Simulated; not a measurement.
Reactions of H$_{3}$O$_{3}$Sc, SMILES `[OH][Sc]([OH])[OH]`.

Program: an electronic-structure code. Geometries: PBE0-D4/def2-TZVP. ΔE: electronic, gas phase. CCSD(T)/CBS is the MP2 limit (def2-TZVPP, def2-QZVPP) plus CCSD(T) − MP2 in def2-TZVPP, frozen cores. DFT in def2-TZVPP. For Ge, Mg, Sc outer-core shells are correlated without core-valence functions, which leaves a few kJ/mol of doubt a bond. Scalar relativity is left out up to krypton. One conformer a species, not always the lowest.

| reaction | CCSD(T)/CBS(def2) (kJ/mol) |
| --- | --- |
| `[OH][Sc]([OH])[OH]` + `C[SiH](Cl)[GeH3]` → `[CH3][Sc]([OH])[OH]` + `O[SiH](Cl)[GeH3]` | 96 |
| `[OH][Sc]([OH])[OH]` + `BC([SiH3])OC` → `C[O][Sc]([OH])[OH]` + `BC(O)[SiH3]` | ? |
| `[OH][Sc]([OH])[OH]` + `C[O][MgH]` → `C[O][Sc]([OH])[OH]` + `[OH][MgH]` | -10 |
| `[OH][Sc]([OH])[OH]` + `C[Si](N)(N)[SiH3]` → `[NH2][Sc]([OH])[OH]` + `C[Si](N)(O)[SiH3]` | 21 |
| `[OH][Sc]([OH])[OH]` + `F[SiH2]C(F)Cl` → `[OH][Sc]([OH])[F]` + `O[SiH2]C(F)Cl` | ? |
| `[OH][Sc]([OH])[OH]` + `[F][Al]([SH])[O][SiH3]` → `[OH][Sc]([OH])[O][SiH3]` + `[OH][Al]([F])[SH]` | -7 |
| `[OH][Sc]([OH])[OH]` + `[SiH3][O][Mg][N]([SiH3])[SiH3]` → `[OH][Sc]([OH])[O][SiH3]` + `[OH][Mg][N]([SiH3])[SiH3]` | 9 |
| `[OH][Sc]([OH])[OH]` + `N/C(O)=C\F` → `[NH2][Sc]([OH])[OH]` + `OC(O)=CF` | 82 |

Problem. Fill in the missing values. (Estimate.)

Solution. The calculation gave: `[OH][Sc]([OH])[OH]` + `BC([SiH3])OC` → `C[O][Sc]([OH])[OH]` + `BC(O)[SiH3]`: +7.5 kJ/mol; `[OH][Sc]([OH])[OH]` + `F[SiH2]C(F)Cl` → `[OH][Sc]([OH])[F]` + `O[SiH2]C(F)Cl`: -19.3 kJ/mol.

Largest T1 diagnostic: 0.016, for `[OH][Sc]([OH])[F]`.

Wall times of runs on species here (4 to 15 atoms): PBE0-D4/def2-TZVPP single point (22 runs), 0.4 to 4.3 s each on 2 to 4 threads, plus one NVIDIA H100 GPU for 3 of the runs; PBE0-D4/def2-TZVP vibrational analysis (17 runs), 4.2 s to 3.1 min each on 2 to 4 threads, plus one NVIDIA H100 GPU for one of the runs. They ran on various AMD EPYC, Arm Neoverse and Intel Xeon processors (where recorded). Some hosts and some GPUs were shared with other jobs. The program was a development build.
